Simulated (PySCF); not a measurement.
Compound: C4H6F3N3Si.
SMILES with atom numbers: `[F:1][C:2]([F:3])([F:4])[CH2:5][n:6]1[n:7][cH:8][c:9]([SiH3:10])[n:11]1`

Probes without a nucleus sit at each ring's centroid and 1 Å off its mean plane on both sides; NICS is minus the shielding there, NICSzz its component along the normal. Level: GIAO PBE0/pcSseg-1 (PySCF, non-relativistic, gas phase) on the GFN2-xTB geometry, one conformer.

Ring bond lengths (Å), with Mayer bond orders in brackets: N6–N7 1.317 (1.20), N7–C8 1.317 (1.53), C8–C9 1.410 (1.28), C9–N11 1.326 (1.46), N11–N6 1.315 (1.22).

Task: What do the NICS probes read (ppm)?

Result: 
```tsv
ring	type	NICS(0)	NICS(1), two faces	NICS(1)zz, two faces	rms pucker (Å)	centre to ring atoms, mean (Å)
N6–N7–C8–C9–N11	5-membered ring with 3 N; formal bonds all aromatic	-13.2	-13.4 / -13.6	-33.1 / -34.8	0.00	1.14
```

Task: What can be read from them?

Result: 
- N6–N7–C8–C9–N11: mean NICS(1)zz -34.0 ppm, shielded, aromatic by this magnetic criterion (flat ring, no four-coordinate atom).

Task: How equal are the bonds by HOMA? HOMA = 1 − mean of α(R − Ropt)² over the ring bonds, with Krygowski's 1993 parameters (CC: Ropt 1.388 Å, α 257.7 Å⁻²; CN: Ropt 1.334 Å, α 93.52 Å⁻²; NN: Ropt 1.309 Å, α 130.33 Å⁻²).

Result: 
- N6–N7–C8–C9–N11: HOMA 0.97; the largest term is that of C8–C9, α(R − Ropt)² = 0.13. The geometric and the magnetic index point the same way.

Task: What is the mean of the two in-plane components of NICS at the first NICS(1) probe listed for ring N6–N7–C8–C9–N11, 1 Å off the ring?

Result: The isotropic value is a third of the trace: (3 × -13.4 − (-33.1))/2 = -3.6 ppm.

Task: What are the shieldings of the ring atoms and their hydrogens in the same run (means over atoms taken as equivalent)?

Result: 
```json
{"atoms": "N6", "environment": "pyrrole-type nitrogen", "σ isotropic (ppm)": "-3.4"}
{"atoms": "N7", "environment": "pyridine-type nitrogen", "σ isotropic (ppm)": "-99.4"}
{"atoms": "C8", "environment": "aromatic CH next to a ring nitrogen", "σ isotropic (ppm)": "39.0"}
{"atoms": "C9", "environment": "substituted aromatic carbon", "σ isotropic (ppm)": "43.8"}
{"atoms": "N11", "environment": "pyridine-type nitrogen", "σ isotropic (ppm)": "-115.3"}
{"atoms": "H on C8", "environment": "aromatic hydrogen", "σ isotropic (ppm)": "23.79"}
```

The values belong to the conformer `[F:1][C:2]([F:3])([F:4])[CH2:5][n:6]1[n:7][cH:8][c:9]([SiH3:10])[n:11]1`: F1–C2–C5–N6 179°, C2–C5–N6–N7 86°.

Timing: the PBE0/pcSseg-1 NMR shielding run behind this (17 atoms in its input) needed 1.9 min on one thread (processor not recorded).
